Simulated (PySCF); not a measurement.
Isomers of C8H9N.

All values: PBE0/def2-SVPD (PySCF) at GFN2-xTB geometries, gas phase, one conformer each. Core orbitals are frozen in the response; Δα² is half the sum of the squared differences of the principal polarisabilities.

Question: Rank by mean static polarisability, highest first.
A. `C[C@@H]1[C@H]2[C@H]3C[C@]1(C#N)[C@H]32`
B. `[H]/[N:1]=[CH:2]\[C:3]1=[CH:4][CH:5]=[CH:6][CH2:7][CH:8]=[CH:9]1` with N1–C2–C3–C4 -174°, C3–C4–C5–C6 -34°, C5–C6–C7–C8 71°, C6–C7–C8–C9 -72°, C2–C3–C9–C8 -150°
C. `[H]/[N:1]=[CH:2]\[CH:3]1[CH:4]=[CH:5][CH:6]=[CH:7][CH:8]=[CH:9]1` with N1–C2–C3–C4 -123°, C2–C3–C4–C5 166°, C4–C5–C6–C7 34°, C6–C7–C8–C9 -34°, C2–C3–C9–C8 -167°
D. `[H]\[N:9]=[CH:8]/[CH:7]=[CH:6]\[CH:5]=[C:3](/[C:2]#[CH:1])[CH3:4]` with C3–C5–C6–C7 180°, C6–C7–C8–N9 180°
E. `[cH:1]1[cH:2][cH:3][c:4]([CH:5]2[CH2:6][CH2:7]2)[n:8][cH:9]1` with C3–C4–C5–C6 146°
F. `[CH3:1]/[N:2]=[CH:3]/[c:4]1[cH:5][cH:6][cH:7][cH:8][cH:9]1` with N2–C3–C4–C5 1°

Answer: D (18.44 Å³), F (15.73 Å³), B (15.29 Å³), C (14.65 Å³), E (14.27 Å³), A (12.78 Å³).

Question: Rank by polarisability anisotropy Δα, highest first.
A. `[H]/[N:1]=[CH:2]\[CH:3]1[CH:4]=[CH:5][CH:6]=[CH:7][CH:8]=[CH:9]1` with N1–C2–C3–C4 -123°, C2–C3–C4–C5 166°, C4–C5–C6–C7 34°, C6–C7–C8–C9 -34°, C2–C3–C9–C8 -167°
B. `[H]\[N:9]=[CH:8]/[CH:7]=[CH:6]\[CH:5]=[C:3](/[C:2]#[CH:1])[CH3:4]` with C3–C5–C6–C7 180°, C6–C7–C8–N9 180°
C. `[CH2:1]=[CH:2]/[CH:3]=[C:4](/[C:5]#[N:6])[C:7](=[CH2:8])[CH3:9]` with C1–C2–C3–C4 -174°, C3–C4–C7–C8 48°
D. `[CH3:1]/[N:2]=[CH:3]/[c:4]1[cH:5][cH:6][cH:7][cH:8][cH:9]1` with N2–C3–C4–C5 1°
E. `[cH:1]1[cH:2][cH:3][c:4]([CH:5]2[CH2:6][CH2:7]2)[n:8][cH:9]1` with C3–C4–C5–C6 146°
F. `[CH2:1]=[CH:2][CH2:3][c:4]1[cH:5][cH:6][cH:7][cH:8][n:9]1` with C1–C2–C3–C4 121°, C2–C3–C4–C5 -73°

Answer: B (19.61 Å³), D (12.30 Å³), C (11.18 Å³), F (8.32 Å³), E (7.90 Å³), A (5.49 Å³).

Question: Rank by HOMO energy, highest first.
A. `[CH2:1]=[CH:2]/[CH:3]=[C:4](/[C:5]#[N:6])[C:7](=[CH2:8])[CH3:9]` with C1–C2–C3–C4 -174°, C3–C4–C7–C8 48°
B. `C[C@@H]1[C@H]2[C@H]3C[C@]1(C#N)[C@H]32`
C. `[CH2:1]=[CH:2][CH2:3][c:4]1[cH:5][cH:6][cH:7][cH:8][n:9]1` with C1–C2–C3–C4 121°, C2–C3–C4–C5 -73°
D. `[H]\[N:9]=[CH:8]/[CH:7]=[CH:6]\[CH:5]=[C:3](/[C:2]#[CH:1])[CH3:4]` with C3–C5–C6–C7 180°, C6–C7–C8–N9 180°
E. `[H]/[N:1]=[CH:2]\[C:3]1=[CH:4][CH:5]=[CH:6][CH2:7][CH:8]=[CH:9]1` with N1–C2–C3–C4 -174°, C3–C4–C5–C6 -34°, C5–C6–C7–C8 71°, C6–C7–C8–C9 -72°, C2–C3–C9–C8 -150°

Answer: D (-6.61 eV), E (-6.86 eV), A (-7.02 eV), C (-7.22 eV), B (-7.85 eV).

All values together:

| SMILES | μ (D) | HOMO (eV) | LUMO (eV) | α (Å³) | Δα (Å³) |
| --- | --- | --- | --- | --- | --- |
| [H]/N=C\C1C=CC=CC=C1 | 2.43 | -6.84 | -1.11 | 14.65 | 5.49 |
| [H]\N=C/C=C\C=C(\C)C#C | 3.06 | -6.61 | -2.15 | 18.44 | 19.61 |
| C=CCc1ccccn1 | 1.88 | -7.22 | -0.81 | 14.61 | 8.32 |
| C=C/C=C(/C#N)C(=C)C | 4.33 | -7.02 | -2.18 | 16.26 | 11.18 |
| C[C@@H]1[C@H]2[C@H]3C[C@]1(C#N)[C@H]32 | 4.39 | -7.85 | 0.31 | 12.78 | 3.31 |
| c1ccc(C2CC2)nc1 | 1.59 | -6.97 | -0.73 | 14.27 | 7.90 |
| [H]/N=C\C1=CC=CCC=C1 | 3.47 | -6.86 | -1.69 | 15.29 | 9.40 |
| C/N=C/c1ccccc1 | 1.10 | -6.98 | -1.30 | 15.73 | 12.30 |

Conformers: `[H]/[N:1]=[CH:2]\[CH:3]1[CH:4]=[CH:5][CH:6]=[CH:7][CH:8]=[CH:9]1` with N1–C2–C3–C4 -123°, C2–C3–C4–C5 166°, C4–C5–C6–C7 34°, C6–C7–C8–C9 -34°, C2–C3–C9–C8 -167°; `[H]\[N:9]=[CH:8]/[CH:7]=[CH:6]\[CH:5]=[C:3](/[C:2]#[CH:1])[CH3:4]` with C3–C5–C6–C7 180°, C6–C7–C8–N9 180°; `[CH2:1]=[CH:2][CH2:3][c:4]1[cH:5][cH:6][cH:7][cH:8][n:9]1` with C1–C2–C3–C4 121°, C2–C3–C4–C5 -73°; `[CH2:1]=[CH:2]/[CH:3]=[C:4](/[C:5]#[N:6])[C:7](=[CH2:8])[CH3:9]` with C1–C2–C3–C4 -174°, C3–C4–C7–C8 48°; `[cH:1]1[cH:2][cH:3][c:4]([CH:5]2[CH2:6][CH2:7]2)[n:8][cH:9]1` with C3–C4–C5–C6 146°; `[H]/[N:1]=[CH:2]\[C:3]1=[CH:4][CH:5]=[CH:6][CH2:7][CH:8]=[CH:9]1` with N1–C2–C3–C4 -174°, C3–C4–C5–C6 -34°, C5–C6–C7–C8 71°, C6–C7–C8–C9 -72°, C2–C3–C9–C8 -150°; `[CH3:1]/[N:2]=[CH:3]/[c:4]1[cH:5][cH:6][cH:7][cH:8][cH:9]1` with N2–C3–C4–C5 1°.

Time and hardware: 8 timed runs behind this (TDDFT PBE0/def2-SVPD; inputs of 18 atoms) needed 35 to 86 s of wall time each (median 50 s), on one thread of various Arm Neoverse and Intel Xeon processors. The hosts were shared with other jobs.
